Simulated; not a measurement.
Species: Mt14+. Configuration: [Xe] 4f14 5d9 5f14 6s2 6p2 (not the ground configuration). Calculated with a radial shooting solver on a logarithmic mesh with Libxc functionals: scalar-relativistic Kohn-Sham, LDA (Slater exchange, Perdew-Wang correlation), spin-polarised, spherical densities, finite nucleus; open shells are filled with parallel spins first (spin-orbit coupling, left out, can overturn this in heavy ions); Fermi nuclear charge, rms radius 6.02 fm (estimated from 0.836 A^(1/3) + 0.57 fm).

Normalised radial functions P(r) = r R(r), r in bohr:

| r | 6s down | 6p up |
|---|---|---|
| 0.0007065 | 0.1209 | 0.0036 |
| 0.0009349 | 0.1390 | 0.0055 |
| 0.001247 | 0.1580 | 0.0086 |
| 0.00165 | 0.1757 | 0.0131 |
| 0.002183 | 0.1904 | 0.0198 |
| 0.002911 | 0.1991 | 0.0303 |
| 0.003852 | 0.1967 | 0.0454 |
| 0.005097 | 0.1776 | 0.0669 |
| 0.006798 | 0.1340 | 0.0976 |
| 0.008995 | 0.0630 | 0.1366 |
| 0.0119 | -0.0356 | 0.1829 |
| 0.01587 | -0.1529 | 0.2302 |
| 0.021 | -0.2510 | 0.2591 |
| 0.02779 | -0.2820 | 0.2435 |
| 0.03706 | -0.1875 | 0.1489 |
| 0.04904 | 0.0382 | -0.0297 |
| 0.06489 | 0.2998 | -0.2419 |
| 0.08654 | 0.3850 | -0.3515 |
| 0.1145 | 0.1124 | -0.1965 |
| 0.1515 | -0.3621 | 0.1931 |
| 0.2021 | -0.5116 | 0.4792 |
| 0.2674 | 0.0147 | 0.2351 |
| 0.3538 | 0.6804 | -0.3988 |
| 0.4718 | 0.5203 | -0.6692 |
| 0.6243 | -0.4721 | -0.0733 |
| 0.826 | -1.2332 | 0.8354 |
| 1.102 | -1.0956 | 1.1787 |
| 1.458 | -0.5093 | 0.7893 |
| 1.929 | -0.1211 | 0.2763 |
| 2.572 | -0.0118 | 0.0427 |
| 3.404 | -0.0004 | 0.0027 |

6s down: eigenvalue -341.94 eV, 5 radial nodes at r = 0.0108, 0.0471, 0.123, 0.266, 0.553 bohr, <r> = 0.944 bohr, 90 % of the charge inside 1.31 bohr. 6p up: eigenvalue -271.56 eV, 4 radial nodes at r = 0.0471, 0.133, 0.298, 0.638 bohr, <r> = 1.11 bohr, 90 % of the charge inside 1.54 bohr.

Timing: the run behind this took 0.39 s of wall time on one thread (processor not recorded).
